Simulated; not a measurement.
`[SiH3]N([SiH3])B(Cl)Cl` + `N=C=O` → `O=C=NB(Cl)Cl` + `[SiH3]N[SiH3]` at 500 K and 1 bar (ligand exchange at a B–N bond).

Calculated with an electronic-structure code (gas phase, PBE0-D4/def2-TZVP geometries, no zero-point term in ΔE). CCSD(T)/CBS is the MP2 limit (def2-TZVPP, def2-QZVPP) plus CCSD(T) − MP2 in def2-TZVPP, frozen cores. This one scheme is used for every species. One conformer a species, not always the lowest.

```
                 species  CCSD(T)/CBS energy (Eh)  H − E (kJ/mol)  S (J/(mol·K))
`[SiH3]N([SiH3])B(Cl)Cl`              -1580.98686           229.2          476.5
                 `N=C=O`               -168.51995            77.7          264.2
          `O=C=NB(Cl)Cl`              -1112.39409            91.9          394.4
         `[SiH3]N[SiH3]`               -637.10515           216.0          394.7
```

H − E and S are ideal-gas, rigid-rotor, harmonic terms from PBE0-D4/def2-TZVP, for one conformer and one mirror image of each species. 1 Eh = 2625.50 kJ/mol, R = 8.31446 J/(mol·K).

Question: By hand: ΔE, ΔH, ΔS and ΔG.

Answer: ΔE = (-1112.39409) + (-637.10515) − (-1580.98686) − (-168.51995) = 0.00757 Eh = 19.9 kJ/mol. Δ(H − E) = 91.9 + 216.0 − 229.2 − 77.7 = 1.0, so ΔH = 20.9 kJ/mol. ΔS = 394.4 + 394.7 − 476.5 − 264.2 = 48.4 J/(mol·K). ΔG = 20.9 − 500 × (48.4)/1000 = -3.3 kJ/mol.

Question: By hand: the equilibrium constant, and the temperature at which ΔG would vanish if ΔH and ΔS stayed fixed.

Answer: log₁₀ K = −ΔG/(RT ln 10) = 0.3. ΔG = 0 at ΔH/ΔS = 432 K.

TΔS isn't small against ΔH here. The sign of ΔG lies within the doubt. A doubt of 5 kJ/mol in ΔE shifts log₁₀ K by 0.5 here. Other conformers and mirror images would add mixing entropy, several J/(mol·K) or more a flexible species. Modes under 60 cm⁻¹, often nearly free rotors, make the harmonic entropy too high. These are equilibria of isolated gas molecules and say nothing of rates. Largest T1 diagnostic: 0.018 (customary marks: 0.02 for closed shells, 0.045 for open ones).

Wall times of runs on species here (4 to 12 atoms): PBE0-D4/def2-TZVPP single point (4 runs), 1.1 to 6.5 s each on 2 to 4 threads; MP2/def2-QZVPP single point (2 runs), 9.5 to 45 s each on 4 threads; CCSD(T)/def2-TZVPP single point (4 runs), 3.2 s to 12 min each on 2 to 4 threads, plus one NVIDIA H100 GPU for one of the runs; PBE0-D4/def2-TZVP vibrational analysis (4 runs), 16 s to 5 min each on 2 to 4 threads. They ran on AMD EPYC 7R32 or Arm Neoverse V2 (where recorded). Some hosts and some GPUs were shared with other jobs. The program was a development build.
